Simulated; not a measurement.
A set of 12 reactions (redistribution), with CCSD(T)/CBS values in kJ/mol:

```tsv
reaction	ΔE
`C[SiH2]BBr` + `BN[SiH2]Cl` → `BBBr` + `C[SiH2]N[SiH2]Cl`	64.4
`COB(O)S` + `C[CH](C)[Ge][F]` → `COB(O)C(C)C` + `[F][Ge][SH]`	-58.5
`CO[Si]OC` + `C[Si]N` → `CO[Si]N` + `CO[Si]C`	7.3
`CSB(O)Cl` + `[F][Ti]([F])([Cl])[SeH]` → `CSB(F)Cl` + `[OH][Ti]([F])([Cl])[SeH]`	24.7
`FBO[SiH3]` + `N[SiH2]OC[SiH3]` → `FBOC[SiH3]` + `N[SiH2]O[SiH3]`	-21.9
`[CH3][SnH2][CH2][SiH3]` + `[OH][Al]([F])[SH]` → `[SiH3][CH2][SnH2][SH]` + `[CH3][Al]([OH])[F]`	21.7
`[OH][SbH][NH][SiH3]` + `CC[SiH2]O` → `C[CH2][SbH][OH]` + `O[SiH2]N[SiH3]`	-44.2
`CCBB[SiH3]` + `FC([SiH3])O[SiH3]` → `CCBO[SiH3]` + `FC([SiH3])B[SiH3]`	-216.9
`C[C](=O)[GaH2]` + `[F][GeH2][O][SiH3]` → `[F][GeH2][GaH2]` + `CC(=O)O[SiH3]`	-17.0
`[CH3][Al]1[CH2][CH2]1` + `C[N](C)[Mg][NH2]` → `[NH2][Al]1[CH2][CH2]1` + `[CH3][Mg][N](C)C`	-16.4
`[CH3][Ti]([F])([F])[F]` + `CC1=CC(C(F)(F)F)=[O+][In-]([CH3])([CH3])[O]1` → `CC1=CC(C(F)(F)F)=[O+][Ti-]([F])([F])([F])[O]1` + `[CH3][In]([CH3])[CH3]`	-3.0
`[SiH3][SiH2][SiH3]` + `C=COB(O)Cl` → `C=CO[SiH2][SiH3]` + `OB([SiH3])Cl`	68.1
```

Calculated with an electronic-structure code (gas phase, PBE0-D4/def2-TZVP geometries, no zero-point term in ΔE). CCSD(T)/CBS adds triple-zeta CCSD(T) − MP2 to the extrapolated MP2 energy (def2 sets, frozen cores). This one scheme is used for every species. Functionals use def2-TZVPP. B3LYP here is the variant with VWN-RPA as its local correlation; programs differ in this. Elements past krypton have def2 core potentials. For Br, Ga, Ge, In, Mg, Sb, Se, Sn, Ti outer-core shells are correlated without core-valence functions, which leaves a few kJ/mol of doubt a bond. Scalar relativity is left out up to krypton. One conformer a species, not always the lowest.

Task: Give the mean, mean absolute and largest difference (level minus CCSD(T)/CBS, kJ/mol) for: PBE-D4, B3LYP-D4, ωB97M-V, PBE, PBE0, B3LYP, HF/def2-TZVPP, MP2/def2-TZVPP, SCS-MP2/def2-TZVPP, CCSD/def2-TZVPP, CCSD(T)/def2-TZVPP, MP2/def2-QZVPP, SCS-MP2/def2-QZVPP, MP2/CBS(def2). (Best estimate.)

Result: Computed: 
| level | mean | mean absolute | largest |
| --- | --- | --- | --- |
| PBE-D4 | 0.0 | 7.3 | -19.7 |
| B3LYP-D4 | -0.9 | 4.3 | -10.6 |
| ωB97M-V | -1.0 | 3.3 | -12.3 |
| PBE | 0.1 | 7.6 | -20.3 |
| PBE0 | -0.3 | 6.2 | -23.0 |
| B3LYP | -0.7 | 4.6 | 11.9 |
| HF/def2-TZVPP | -0.8 | 4.6 | 20.3 |
| MP2/def2-TZVPP | 0.2 | 2.3 | -9.2 |
| SCS-MP2/def2-TZVPP | 1.0 | 2.1 | 6.2 |
| CCSD/def2-TZVPP | 0.5 | 1.9 | 4.7 |
| CCSD(T)/def2-TZVPP | 0.2 | 1.9 | -9.0 |
| MP2/def2-QZVPP | 0.1 | 2.6 | -10.1 |
| SCS-MP2/def2-QZVPP | 1.0 | 2.7 | 8.5 |
| MP2/CBS(def2) | 0.0 | 2.9 | -10.4 |

The largest T1 diagnostic in the set is 0.024, for `[F][Ti]([F])([Cl])[SeH]` (customary mark 0.02).

CCSD(T)/CBS is a level of theory with its own doubt, and the functionals carry their triple-zeta basis error, so these figures describe this set and don't rank the functionals.

Wall times of runs on species here (4 to 23 atoms): PBE-D4/def2-TZVPP single point (48 runs), 0.8 to 4.6 s each on 2 to 11 threads, plus one NVIDIA H100 GPU for 4 of the runs; B3LYP-D4/def2-TZVPP single point (48 runs), 1.2 to 12 s each on 2 to 11 threads, plus one NVIDIA H100 GPU for 4 of the runs; wB97M-V/def2-TZVPP single point (48 runs), 3.7 to 24 s each on 2 to 11 threads, plus one NVIDIA H100 GPU for 4 of the runs; MP2/def2-QZVPP single point (45 runs), 3.8 to 55 s each on 2 to 11 threads, plus one NVIDIA H100 GPU for 5 of the runs; PBE0-D4/def2-TZVP relaxation (48 runs), 7.5 s to 1.7 min each on 2 to 11 threads, plus one NVIDIA H100 GPU for 6 of the runs; PBE0-D4/def2-TZVP vibrational analysis (30 runs), 18 s to 6 min each on 2 to 4 threads. They ran on various AMD EPYC, Arm Neoverse and Intel Xeon processors (where recorded). Some hosts and some GPUs were shared, and the program was a development build.
